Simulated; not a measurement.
# Cost against result

The pair of K⁺ (SMILES [K+], atom 1) and CHF3 (SMILES FC(F)F, atoms 2–6), both closed shells, in one local arrangement (a lower one may exist), relaxed at PBE0-D4/def2-TZVP:

K1  (-0.072, 0.418, -2.631)
F2  (1.060, 0.631, 0.192)
C3  (0.017, -0.097, 0.607)
F4  (-1.088, 0.565, 0.247)
F5  (0.034, -1.237, -0.095)
H6  (0.049, -0.280, 1.680)
(Å)

Interaction energies are counterpoise-corrected; the time is that of the whole pair.

Computed with an electronic-structure code (basis: as named in each row); correlated methods freeze the cores. The outer core shell of Li, Na, Mg and K is correlated. The def2 sets are not built for correlating such inner shells, so the correlated values are less sure here. B3LYP uses VWN-RPA correlation. Extrapolation: Hartree–Fock as exp(−7.88 √X), correlation as X^−2.97.

Times are rough, for one single point on 4 threads of a shared host (Arm Neoverse V2).

The estimate by CCSD(T) at an estimated basis limit (MP2 extrapolated from triple and quadruple zeta, plus CCSD(T) − MP2 in triple zeta) is -0.400 eV.

```csv
method,basis,time (s),interaction energy (eV),method less estimate
HF,STO-3G,under 1,-0.290,0.111
PBE-D4,STO-3G,under 1,-0.658,-0.258
SPW92,def2-SVP,under 1,-0.451,-0.050
PBE-D4,def2-SVP,under 1,-0.397,0.004
PBE0-D4,def2-SVP,under 1,-0.391,0.010
B3LYP-D4,6-31G,under 1,-0.409,-0.009
PBE-D4,def2-TZVPPD,2,-0.379,0.022
revPBE-D4,def2-TZVPPD,2,-0.341,0.059
BLYP-D4,def2-TZVPPD,2,-0.366,0.034
PBE0-D4,def2-TZVPPD,2,-0.383,0.018
CCSD(T),def2-SVP,2,-0.352,0.048
HSE06-D4,def2-TZVPPD,2,-0.383,0.018
B3LYP-D4,def2-TZVPPD,2,-0.384,0.016
r2SCAN-D4,def2-TZVPPD,3,-0.390,0.011
wB97M-V,def2-SVP,4,-0.410,-0.009
B2PLYP,def2-TZVPPD,4,-0.366,0.034
wB97X-V,def2-TZVPPD,6,-0.402,-0.001
B97M-V,def2-TZVPPD,7,-0.391,0.010
wB97M-V,def2-TZVPPD,8,-0.400,0.001
MP2,def2-QZVPPD,9,-0.393,0.008
CCSD(T),def2-TZVPPD,83,-0.377,0.023
```

No T1 diagnostic of these runs exceeds 0.013.
